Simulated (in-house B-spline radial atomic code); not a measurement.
Fr. Computed with a B-spline radial atomic code. Model: non-relativistic spherical atom: semilocal Troullier-Martins pseudo-atom, one channel per l, against all electrons, high spin, G0W0 and RPA with empty states to l = 8, local potential for every l without a channel, a model core (radius 0 = none) keeps its share of the functional.

The core holds an angular momentum without a channel of its own, so the local potential lets valence electrons into it.

Without relativity these are model numbers for so heavy an element.

What the tables leave out is listed at the end.

The pseudopotential gives back the lowest level of each angular momentum of its own functional in the configuration it was made in; a second state of the same l is only approximately right. Exact exchange, RPA and GW see the smooth pseudo-orbitals and miss the exchange with the core, for which the functional's share stands in. The column with an uncorrelated core keeps all orbitals and exact exchange, and so separates missing core correlation from pseudisation. Only the three outermost levels and the lowest empty one were computed. RPA here is direct RPA, with no exchange kernel, and its energies carry an (l + 1/2)⁻⁴ tail. A hybrid on a potential with a model core restores only its own semilocal share of the core's exchange.

Command:
```bash
python run_psgw.py task.json out
```
Settings (lengths in bohr, energies in hartree):
```
Z                      87
electrons              87
configuration          [Rn] 7s1
generated_in           [Rn] 7s1
functional             lda,vwn
core_shells            14
radius_factor          1
core_correction        True
ion_configuration      [Xe] 4f14 5d10 6s2 6p6
```

Run time, properties included: 110 s on 1 thread of Arm Neoverse N1, with other jobs on the host.

Given: made with LDA VWN5; model core radius 1.611 bohr; local radius 2.212 bohr; mean-field start LDA VWN5.

Valence shells of the generating configuration: 6p, 7s.

Channel: s 3.4, p 2.002, d 3.311 (radii in bohr).

Computed: largest level miss in the spin-unpolarised generating configuration 0 eV; valence RPA correlation energy all-electron orbitals -0.25874 hartree; valence RPA correlation energy pseudo -0.34975 hartree; pseudo-atom RPA polarisability 265.71 bohr³; ionisation by mean-field pseudo minus all 0.003 eV; ionisation by RPA all-electron 4.0312 eV; ionisation by RPA pseudo minus all 0.243 eV.

| level | occupied | mean-field all-electron (eV) | mean-field pseudo minus all (eV) | G0W0 all-electron (eV) | G0W0 uncorrelated core minus all (eV) | G0W0 pseudo minus all (eV) | exchange self-energy all-electron (eV) | exchange self-energy pseudo (eV) |
| --- | --- | --- | --- | --- | --- | --- | --- | --- |
| 7s up | 1 | -2.2225 | -0.004 | -3.8094 | 0.05 | -0.118 | -5.1202 | -4.8696 |
| 7s down (empty) | 0 | -1.8137 | -0.004 | -0.7742 | 0.044 | -0.168 | -0.93023 | -0.73841 |

Q: What is the ionisation by mean-field all-electron?

A: 3.8039 eV.

Q: What is the all-electron RPA polarisability, core included?

A: 265.82 bohr³.

Given: mean-field start PBE0.

Computed: valence RPA correlation energy pseudo -0.32124 hartree; all-electron RPA polarisability, core included 243 bohr³; pseudo-atom RPA polarisability 224.78 bohr³; ionisation by mean-field all-electron 3.5995 eV; ionisation by RPA all-electron 3.8962 eV; ionisation by RPA pseudo minus all 0.201 eV.

| level | occupied | mean-field all-electron (eV) | mean-field pseudo minus all (eV) | G0W0 all-electron (eV) | G0W0 uncorrelated core minus all (eV) | G0W0 pseudo minus all (eV) | exchange self-energy all-electron (eV) | exchange self-energy pseudo (eV) |
| --- | --- | --- | --- | --- | --- | --- | --- | --- |
| 7s up | 1 | -2.4733 | -0.08 | -3.8426 | 0.053 | -0.164 | -4.8108 | -4.642 |
| 7s down (empty) | 0 | -1.0004 | -0.066 | -0.47448 | 0.055 | -0.1 | -0.87719 | -0.61985 |

Q: What is the ionisation by mean-field pseudo minus all?

A: 0.088 eV.

Q: What is the valence RPA correlation energy all-electron orbitals?

A: -0.23347 hartree.

Among the listed levels the largest G0W0 shift of the pseudo-atom is -0.17 eV, for 7s down (empty) on the LDA VWN5 start, while leaving the core uncorrelated moves that level by +0.04 eV. So pseudisation and the lost core exchange, not the missing core correlation, make the error. Not in the tables (levels of low weight, unsolved or above zero; the highest and the empty levels are kept at any weight): on LDA the G0W0 levels 6p down (pseudo minus all +1.23 eV, weights 0.03 and 0.14), 6p up (pseudo minus all +2.04 eV, weights 0.03 and -0.51); on PBE0 the G0W0 levels 6p down (pseudo minus all +1.41 eV, weights 0.55 and 0.05), 6p up (pseudo minus all +0.83 eV, weights 0.55 and 0.41); no Hartree-Fock pseudo-atom is run with a model core.
